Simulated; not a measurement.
The gradient vanishes at this geometry of Ti(OH)4 (point group C1).

```xyz
9

Ti    -0.1300    -0.2079     0.2968
O      1.1385    -0.1486    -1.2736
H      1.8323     0.5202    -1.2480
O      0.6757     0.1345     1.8689
H      1.0924     0.5315     2.6274
O     -0.3145     1.3761    -0.9388
H     -0.6751     1.1943    -1.8146
O     -1.5014    -1.3667     0.0963
H     -2.1178    -2.0334     0.3855
```
Charge 0, spin multiplicity 3.

Question: Is this stationary point a minimum or a saddle point for PBE0/def2-TZVP, unrestricted? Give the evidence from the Hessian.

Answer: Minimum. Harmonic wavenumbers (cm⁻¹): 87, 121, 137, 138, 167, 253, 284, 312, 340, 370, 435, 515 (the lowest ones). At this point <S²> = 2.01. The multiplicity was held at 3; other spin states were not compared, and one may lie lower.
